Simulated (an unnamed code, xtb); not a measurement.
**C2H5AlFLi: which of two structures lies lower**

Structure a is a singlet given by its coordinates and structure b is a singlet given by its coordinates. Both are isolated molecules in the gas phase, relaxed with PBE0-D3(BJ)/pcseg-1.

a (Å):

```xyz
10

C    -1.7274    0.9197    0.2424
C    -1.4931    1.5765   -0.9106
Al   -0.8484   -0.8673    0.7823
F    -1.8912   -1.8566   -0.3511
Li   -2.6826   -0.5536   -1.1496
H    -2.3913    1.4535    0.9386
H    -1.9054    2.5642   -1.1471
H    -0.7967    1.1791   -1.6623
H    -1.1856   -1.2692    2.2907
H     0.6413   -0.9456    0.2000
```

Close contacts (Å): C1–C2 1.35, C1–Al3 2.06, C1–Li5 2.24, C2–Li5 2.45, Al3–F4 1.83, Al3–Li5 2.68, F4–Li5 1.72, C1–H6 1.10, C2–H7 1.10, C2–H8 1.10, Al3–H9 1.60, Al3–H10 1.60.

b (Å):

```xyz
10

C    -2.6501   -0.1809   -0.4081
C    -1.4052   -0.5739   -0.1097
Al    0.1717    0.2573   -0.9256
F     1.3942    0.7182    0.3423
Li    2.5080   -0.4661   -0.2643
H    -2.8434    0.6316   -1.1150
H     1.2918   -0.9010   -1.4782
H    -3.5430   -0.6388    0.0298
H    -1.3267   -1.3982    0.6112
H    -0.0291    1.4451   -1.9692
```

Close contacts (Å): C1–C2 1.34, C2–Al3 1.96, Al3–F4 1.82, Al3–Li5 2.53, F4–Li5 1.74, C1–H6 1.09, C1–H8 1.09, C2–H9 1.10, Al3–H7 1.70, Al3–H10 1.59, Li5–H7 1.77.

Energies in hartree; the thermal terms are from PBE0-D3(BJ)/pcseg-1 harmonic frequencies (ideal gas, rigid rotor, one conformer each, 400 K, 1 atm) and include the zero-point energy:

|  | a | b |
| --- | --- | --- |
| E, CCSD(T)/def2-SVP | −427.929077 | −427.926848 |
| E, MP2/def2-SVP | −427.872490 | −427.869998 |
| E, MP2/def2-TZVPP | −428.346823 | −428.345869 |
| zero-point energy | 0.059837 | 0.060527 |
| H(400 K) − E | 0.072826 | 0.073269 |
| G(400 K) − E | 0.014922 | 0.015546 |

Task: Correct the CCSD(T) difference for the basis set by the MP2 change, then work out ΔE, ΔE₀, ΔH and ΔG for a → b in kcal/mol (1 Eh = 627.51 kcal/mol) and the equilibrium ratio [b]/[a].

Result: 1. Differences b − a: CCSD(T) +0.002229, MP2 in the small set +0.002492, MP2 in the large set +0.000954 Eh.
2. ΔE = +0.002229 + (+0.000954 − (+0.002492)) = +0.000691 Eh = +0.43 kcal/mol.
3. ΔE₀ = ΔE + ΔZPE = +0.000691 + (+0.000690) Eh = +0.87 kcal/mol.
4. ΔH = ΔE + (+0.000443) Eh = +0.71 kcal/mol.
5. ΔG = ΔE + (+0.000624) Eh = +0.83 kcal/mol, so ΔS = (ΔH − ΔG)/T = −1.2 J/(mol K).
6. kT = 1.2667 mEh, so K = [b]/[a] = exp(−ΔG/kT) = exp(−1.04) ≈ 0.35.

The two are too close for this level to say which is favoured. An error of 1 kcal/mol in ΔG would change K by a factor of 3.5. Mirror images and further conformers aren't counted.

Other levels gave ΔE = −0.5 (GFN2-xTB); +12.2 (HF/STO-3G, GFN2-xTB geometries); +6.1 (r2SCAN-D4/def2-SVP, GFN2-xTB geometries); +0.7 (PBE0-D3(BJ)/pcseg-1); +1.5 (HF/def2-SVP); +1.6 (MP2/def2-SVP); +1.4 (CCSD(T)/def2-SVP) kcal/mol. The correlated steps freeze 8 core orbitals; the last core shell of Li is correlated, in a basis made for valence electrons. Programs: unnamed code, xtb 6.7.1.

Wall times with 10 atoms in the input: unnamed code (12 runs), 0.12 to 89 s each. They ran on 2 threads of Arm Neoverse V2. The times give a sense of scale. The hosts were shared with other jobs. The unnamed code was a development build.
